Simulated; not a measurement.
The numbers below are computed, except where a source is named.
All-electron atom: Es85+ in [Ne] 3s2 3p2 (the NIST ground configuration).

Level of theory: non-relativistic Kohn-Sham, PBE, spin-polarised, spherical densities, point nucleus; open shells are filled with parallel spins first (spin-orbit coupling, left out, can overturn this in heavy ions); relativity is left out, which matters for an element this heavy (a radial shooting solver on a logarithmic mesh with Libxc functionals).

Energy parts (hartree):
total: -20547.0890
kinetic: 20546.4827
electron-nucleus: -42295.9589
Hartree: 1393.5636
exchange-correlation: -191.1764

Orbitals (lengths in bohr, moments of r in powers of bohr):
orbital  occ.  eigenvalue (hartree)      <r^2>
1s up       1             -4603.110  0.0003110
1s down     1             -4602.739  0.0003110
2s up       1             -1045.732   0.004629
2s down     1             -1045.435   0.004625
2p up       3             -1027.005   0.003382
2p down     3             -1026.602   0.003381
3s up       1             -441.9516    0.02421
3s down     1             -440.6518    0.02425
3p up       2             -434.8194    0.02162
3p down     0             -433.4945    0.02165

The highest occupied level is 3p up at -11832.0 eV. For comparison, the ionisation energy in NIST's Atomic Spectra Database is 13810 eV (theoretical). In exact Kohn-Sham theory the highest level is minus the ionisation energy, but local and semilocal functionals leave it too shallow, through self-interaction and a potential that decays too fast; potentials with the right tail come closer. Summed over all electrons, <r^2> = 0.1219 bohr^2, which gives a Langevin (diamagnetic) susceptibility term of -0.0965 x 10^-6 cm^3/mol. Virial ratio -V/T = 2.00003.

Cost: the calculation behind this took 0.12 s (wall time) on one thread (processor not recorded).
